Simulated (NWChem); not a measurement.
C4H4O2; SMILES C#CC1OCO1

```xyz
10

C      0.3037     2.5336     0.0000
C     -0.0717     1.3835     0.0000
C     -0.5772     0.0089     0.0000
O     -0.0514    -0.8150     1.0246
C      0.4708    -1.6330     0.0000
O     -0.0514    -0.8150    -1.0246
H      0.6482     3.5521     0.0000
H     -1.6864     0.0236     0.0000
H      0.0456    -2.6558     0.0000
H      1.5774    -1.6817     0.0000
```
Atoms are numbered in this order, from 1.

All runs: NWChem. Geometry: optimised at PBE0/def2-SVP. Level: PBE0/def2-SVP with SMD (1 M gas to 1 M solution), gas-phase geometry.

For solvent water:

```
Property                                     Value
-------------------------------------------  -----
cavity-dispersion-structure term (kcal/mol)    4.2
```

Problem. How do the values read with solvent toluene instead?

Solution. The cavity-dispersion-structure term (kcal/mol) is -0.7.
